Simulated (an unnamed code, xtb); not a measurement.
One start, two levels: H4O3Si2 (intended: SMILES O[SiH]1O[SiH2]O1), every atom displaced at random, sigma 0.30 A.

```xyz
9

O     -0.3940     1.9516    -0.8466
Si     0.6124     0.3961    -1.0039
O      1.0992     0.5336     0.8763
Si    -0.6489    -1.0765     0.9821
O     -0.8582    -0.8018    -0.4043
H      0.1699     2.3327    -0.9619
H      1.4614    -0.1136    -1.6157
H      0.3340    -2.1263     1.0378
H     -1.7757    -1.0957     1.9362
```
Charge 0, spin multiplicity 1.

With GFN2-xTB in xtb the first stationary point (minimum) lies 1032.2 kJ/mol below the start; the intended bonds are there; point group Cs.

What does B3LYP (VWN5)/def2-TZVP, restricted as run in the unnamed code give from the same start?

The same connectivity: the first stationary point (minimum) lies 1165.3 kJ/mol below the start; the intended bonds are there; point group Cs.
Bond lengths (Å): O1–Si2 1.627, O1–H6 0.960, Si2–O3 1.673, Si2–O5 1.673, Si2–H7 1.471, O3–Si4 1.679, Si4–O5 1.679, Si4–H8 1.476, Si4–H9 1.475; angles (°): Si2–O1–H6 119.3, O1–Si2–O3 113.8, O1–Si2–O5 113.8, O1–Si2–H7 109.8, O3–Si2–O5 89.8, O3–Si2–H7 114.3, O5–Si2–H7 114.3, Si2–O3–Si4 90.4, O3–Si4–O5 89.3, O3–Si4–H8 113.5, O3–Si4–H9 114.0, O5–Si4–H8 113.5, O5–Si4–H9 114.0, H8–Si4–H9 111.0 (the first ones only).  Bonds are judged by distance (1.2 times the sum of covalent radii, 1.32 for bridging hydrogen, 1.5 where pieces are held stiffly; atoms across a flat four-ring of two O, N, S or halogen bridges, and doubly bridged s-block atoms, are not joined).
